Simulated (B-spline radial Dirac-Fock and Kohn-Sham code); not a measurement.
**Levels of muonic ²⁵²Es**

Nucleus: ²⁵²Es, Gaussian distribution, rms radius 5.8505 fm (empirical formula).

Model: the Dirac equation of a negative muon with reduced mass in the field of a spherical finite nucleus, with the Uehling potential to all orders; nuclear polarisation, deformation, hyperfine structure, self-energy, higher-order vacuum polarisation, relativistic recoil and electron screening are left out. Program: a B-spline atomic structure program. For strongly deformed nuclei the low levels mix with nuclear rotations, which this model lacks.

```csv
level,binding (keV),"point nucleus, no QED (keV)",vacuum polarisation (keV),⟨r⟩ (fm)
1s1/2,13840,32590,87.404,7.4
2s1/2,5020,8488,28.574,20.9
2p1/2,6808,8488,46.450,13.2
2p3/2,6518,7131,42.666,14.0
3s1/2,2507,3611,11.633,42.2
3p1/2,3065,3611,16.252,32.2
3p3/2,2989,3206,15.403,33.1
3d3/2,3199,3206,17.383,25.5
3d5/2,3113,3108,16.026,26.6
```

Problem. By how much does the finite nuclear size lower the 1s binding energy?

Solution. By 18840 keV, 57.80 % of the point-nucleus value (point value plus vacuum polarisation less the binding energy). The 1s orbit has ⟨r⟩ = 7.4 fm.

Values without a named source are computed, but for edge energies of neutral atoms, which are taken from tables.
